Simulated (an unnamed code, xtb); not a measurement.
System: FeBr₂, charge 0, multiplicity 5. The spin state was set by rule; other spins were not relaxed. SMILES: [Br][Fe][Br]

Atoms: Fe1, Br2, Br3. Bonds: Fe1-Br2, Fe1-Br3.

Optimised bond lengths (Å) and angles (degrees) at several levels: GFN-FF with xtb; GFN2-xTB with xtb; B3LYP-D3(BJ)/def2-TZVP with the unnamed code. The B3LYP run started from the bent GFN2-xTB geometry and became linear. The GFN-FF run started from the B3LYP geometry, exactly linear, so symmetry held its angle; no frequencies were computed for it, and its 180.0° does not show that GFN-FF has a linear minimum.

| coordinate | GFN-FF | GFN2-xTB | B3LYP-D3(BJ)/def2-TZVP |
|---|---|---|---|
| Fe1-Br2 | 2.195 | 2.187 | 2.292 |
| Br2-Fe1-Br3 | 180.0 | 128.7 | 180.0 |
